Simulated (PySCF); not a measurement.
Delta-SCF ions had no search for a lower state. Excitations are Tamm–Dancoff values on a coarser integration grid. The basis has no diffuse functions, so Rydberg states are missing or too high.

C₂H₇BO, SMILES `B(OC)C` (C–B–O–C torsion 180°) (charge 0, multiplicity 1)

Method: PBE0-D4/def2-TZVP run with PySCF.

| Item | Result |
|---|---|
| HOMO | -8.37 eV |
| dipole moment | 1.03 D |
| HOMO–LUMO gap | 8.62 eV |
| LUMO | 0.25 eV |
| S1 excitation (TDA) | 6.75 eV |
| S1 oscillator strength | 0.002 |
| brightest of the four lowest singlets (TDA) | 8.37 eV |
| T1 excitation (TDA) | 6.16 eV |
| S1–T1 gap (TDA) | 0.59 eV |
| vertical ionisation energy (Delta-SCF) | 10.67 eV |
| total energy | -4908.71 eV |
| cost | around 80 core-seconds (rough) |

```xyz
11

C      1.8777    -0.0965     0.3680
B      0.4533     0.2769    -0.1477
O     -0.6109    -0.4461     0.2536
C     -1.9234    -0.1576    -0.1763
H      1.8840    -0.9592     1.0365
H      2.5447    -0.3010    -0.4769
H      2.3247     0.7564     0.8912
H      0.2671     1.2021    -0.9021
H     -2.3312    -1.0325    -0.6872
H     -2.5447     0.0576     0.6958
H     -1.9412     0.7000    -0.8549
```
Charge 0, spin multiplicity 1.
